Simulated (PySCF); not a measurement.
**Calculated NMR parameters of C=C[C@@]1(N2CC2)CC[SiH2]1**

```
Formula                               : C7H13NSi
SMILES                                : C=C[C@@]1(N2CC2)CC[SiH2]1
Point group of the computed structure : C1
Degrees of unsaturation               : 3
Carbon signals                        : 6
Proton signals                        : 11
```

Atom-mapped SMILES (the numbers label the heavy atoms): `[CH2:1]=[CH:2][C@@:3]1([N:4]2[CH2:5][CH2:6]2)[CH2:7][CH2:8][SiH2:9]1`; H(Xn) means a hydrogen on atom n. Ha(C1) is cis to C3; Ha(C7), Ha(C8), Ha(Si9) are pro-R; Hb(C7), Hb(C8), Hb(Si9) are pro-S; Hb(C1) is trans to C3.

[PySCF 2.14.0 with density-fitted response routines: PBE0/pcSseg-1 with gauge-including orbitals; structure optimised with GFN2-xTB; averaged over atoms made equivalent by symmetry, fast rotation or ring inversion; relativity neglected; one conformer; gas phase]

Shifts are taken against calculated references (same method and geometry level): $^{1}$H (σ = 31.72 ppm) and $^{13}$C (σ = 186.93 ppm) and $^{29}$Si (σ = 349.16 ppm) vs TMS; $^{15}$N (σ = 267.73 ppm) vs NH3.

```tsv
carbon	δC, type	δH (multiplicity)	HMBC from (2–3 bonds)	span of the C tensor (ppm)
C1	112.8, CH2	Ha(C1) 5.24 (m); Hb(C1) 5.30 (m)	H(C2)	205
C2	160.3, CH	7.04 (m)	Hb(C1), Ha(C1), Hb(Si9), Ha(Si9), Ha(C7), Hb(C7)	228
C3	65.0, C	–	H(C2), Hb(C1), Ha(C1), Hb(Si9), Ha(Si9), Ha(C7), Hb(C7), Hb(C5)/Ha(C6), Ha(C5)/Hb(C6), Ha(C8), Hb(C8)	36
C5/C6	21.7, CH2	Ha(C5) 1.34 (m); Hb(C5) 1.43 (m)	Hb(C5)/Ha(C6), Ha(C5)/Hb(C6)	73
C7	23.0, CH2	Ha(C7) 1.84 (m); Hb(C7) 1.56 (m)	H(C2), Hb(Si9), Ha(Si9), Ha(C8), Hb(C8)	33
C8	2.1, CH2	Ha(C8) 1.23 (m); Hb(C8) 1.13 (m)	Hb(Si9), Ha(Si9), Ha(C7), Hb(C7)	31
```

Other nuclei:
```
  atoms    nucleus                                                environment  δ (ppm)  σ (ppm)
Hb(Si9)    $^{1}$H  hydrogen on a silicon bonded to 2 C, in a 4-membered ring     4.95    26.76
Ha(Si9)    $^{1}$H  hydrogen on a silicon bonded to 2 C, in a 4-membered ring     4.49    27.22
    Si9  $^{29}$Si           silicon bonded to 2 C, 2 H, in a 4-membered ring    -18.7    367.9
     N4   $^{15}$N                                             amine nitrogen     42.8    224.9
```

1. Carbon types of the structure: 1 × C, 1 × CH, 5 × CH2, leaving 2 H on heteroatoms.
2. δC 160.3: alkene CH; the olefinic region.
3. δC 112.8: terminal =CH2 carbon; the olefinic region.
4. δC 65.0: allylic fully substituted sp3 carbon bonded to N and Si; pulled downfield by the heteroatom.
5. δC 23.0: sp3 CH2 in a ring; aliphatic region, no heteroatom directly attached.
6. δH 7.04: hydrogen on an alkene CH; attached to an sp2 carbon and in the plane of the double bond.

Shifts are as computed. Against solution values, carbons near 30 ppm lie about +3 ppm off and those near 130 ppm about +5 ppm. Of 1211 compounds with measured shifts, 218 miss one by over three times the rms of a fit or turn the order of signals round; such compounds aren't used in these exercises. Experimental scales use liquid or dissolved standards, which lie at an offset from isolated NH3 (liquid NH3: subtract about 20 ppm). Multiplicities follow the n + 1 count of equivalent neighbours, as no J values were calculated; m marks all less simple cases, F and P coupling included.

Run time: the PBE0/pcSseg-1 NMR shielding run behind this (22 atoms in its input) took 1.7 min of wall time on one thread of Arm Neoverse N1, with a peak memory of 1.1 GiB. The host was shared, so the time is rough.
